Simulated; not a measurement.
Reaction (redistribution): `[CH3][Ge]([F])([F])[Cl]` + `O[SiH](O)S[SiH](O)O` → `[CH3][Ge]([OH])([F])[F]` + `O[SiH](O)S[SiH](O)Cl`

Isolated molecules relaxed with PBE0-D4/def2-TZVP; ΔE leaves out vibrations. CCSD(T)/CBS is the MP2 limit (def2-TZVPP, def2-QZVPP) plus CCSD(T) − MP2 in def2-TZVPP, frozen cores. DFT in def2-TZVPP. For Ge outer-core shells are correlated without core-valence functions, which leaves a few kJ/mol of doubt a bond. Scalar relativity is left out up to krypton. Each species was taken in one conformer, which may not be the lowest.

```
         level  ΔE (eV)
        B2PLYP     0.40
MP2/def2-QZVPP     0.35
```

**Question.** What does CCSD(T)/CBS give? (An estimate is asked.)

**Answer.** Computed: +0.36 eV. The listed levels differ from it by 0.04, -0.01 eV.

Largest T1 diagnostic among the species: 0.012.

CCSD(T)/CBS has its own doubt, a few kJ/mol and more with outer-core shells, so smaller differences from it don't rank the levels.

Wall-clock times of runs on species here: PBE0-D4/def2-TZVP vibrational analysis (2 runs), 1.7 to 2.1 min each. They ran on 4 threads (processor not recorded). Development build of the program.
